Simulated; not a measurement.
A set of 12 reactions (ligand exchange), with CCSD(T)/CBS values in kJ/mol:

| reaction | ΔE |
| --- | --- |
| `[NH2][Al]([OH])[OH]` + NH₃ → `[NH2][Al]([NH2])[OH]` + H₂O | 49.4 |
| `CB(N)S` + `O[SiH3]` → `NB(S)O[SiH3]` + CH₄ | -112.6 |
| `C=C(Cl)[SiH2][SiH3]` + H₂S → `C=C(Cl)[SiH2]S` + SiH₄ | -57.7 |
| `CC1(F)C=C1[SiH3]` + `CCSS` → `CCSS[SiH3]` + `CC1(F)C=C1` | -35.8 |
| `C[CH2][Mg][F]` + HCl → `[F][Mg][Cl]` + `CC` | -225.1 |
| `B[O][GeH2][F]` + `CS[SiH2]O` → `BO[SiH2]SC` + `[OH][GeH2][F]` | 3.9 |
| `C[NH][AlH][F]` + PH₃ → `[F][AlH][PH2]` + CH₃NH₂ | 47.8 |
| `C[NH][Al]([NH2])[OH]` + HBr → `[NH2][Al]([OH])[Br]` + CH₃NH₂ | -83.4 |
| `CB1O[SiH2]1` + NH₃ → `NB1O[SiH2]1` + CH₄ | -96.4 |
| `C[C](F)(Cl)[SnH3]` + HCl → `[Cl][SnH3]` + `CC(F)Cl` | -125.8 |
| `C[SiH]([SiH3])BN` + CH₃OH → `CO[SiH](C)[SiH3]` + `BN` | -103.1 |
| `C[SiH](F)F` + `N[SiH](O)O` → `C[SiH](F)N[SiH](O)O` + H–F | 73.6 |

Isolated molecules relaxed with PBE0-D4/def2-TZVP; ΔE leaves out vibrations. CCSD(T)/CBS adds triple-zeta CCSD(T) − MP2 to the extrapolated MP2 energy (def2 sets, frozen cores). This one scheme is used for every species. DFT in def2-TZVPP. Elements past krypton have def2 core potentials. For Br, Ge, Mg, Sn outer-core shells are correlated without core-valence functions, which leaves a few kJ/mol of doubt a bond. Scalar relativity is left out up to krypton. Each species was taken in one conformer, which may not be the lowest.

Problem. Give the mean, mean absolute and largest difference (level minus CCSD(T)/CBS, kJ/mol) for: PBE-D4, r2SCAN-D4, ωB97X-V, B2PLYP, PBE, r2SCAN, PBE0, HF/def2-TZVPP, SCS-MP2/def2-TZVPP, CCSD/def2-TZVPP, CCSD(T)/def2-TZVPP, MP2/def2-QZVPP, HF/CBS(def2), CCSD/CBS(def2). (Estimate.)

Solution. The calculation gave: 
```
             level  mean  mean absolute  largest
            PBE-D4   3.1            5.5     19.1
         r2SCAN-D4  -0.7            3.6     -8.8
           ωB97X-V  -0.6            2.5     -7.0
            B2PLYP  -0.3            4.9     11.1
               PBE   3.6            6.4     19.4
            r2SCAN  -0.6            4.1     -9.3
              PBE0   0.3            5.4     13.5
     HF/def2-TZVPP  -8.3           16.0    -41.6
SCS-MP2/def2-TZVPP  -0.3            4.3     -9.0
   CCSD/def2-TZVPP   0.9            2.6      5.0
CCSD(T)/def2-TZVPP   1.7            2.1      3.6
    MP2/def2-QZVPP  -1.6            2.6     -8.8
      HF/CBS(def2)  -8.5           16.5    -43.1
    CCSD/CBS(def2)  -0.8            1.9     -5.8
```

The largest T1 diagnostic in the set is 0.015, for `CB1O[SiH2]1` (customary mark 0.02).

CCSD(T)/CBS is a level of theory with its own doubt, and the functionals carry their triple-zeta basis error, so these figures describe this set and don't rank the functionals.

Wall-clock times of runs on species here (2 to 15 atoms): PBE-D4/def2-TZVPP single point (44 runs), 0.2 to 12 s each on 2 to 4 threads, plus one NVIDIA H100 GPU for 2 of the runs; wB97X-V/def2-TZVPP single point (44 runs), 0.4 to 22 s each on 2 to 4 threads, plus one NVIDIA H100 GPU for 2 of the runs; CCSD(T)/def2-TZVPP single point (44 runs), 0.25 s to 16 min each on 2 to 4 threads, plus one NVIDIA H100 GPU for 9 of the runs; PBE0-D4/def2-TZVP vibrational analysis (36 runs), 0.8 s to 9.5 min each on 2 to 4 threads, plus one NVIDIA H100 GPU for one of the runs. They ran on various AMD EPYC, Arm Neoverse and Intel Xeon processors (where recorded). Some hosts and some GPUs were shared with other jobs. The program was a development build.
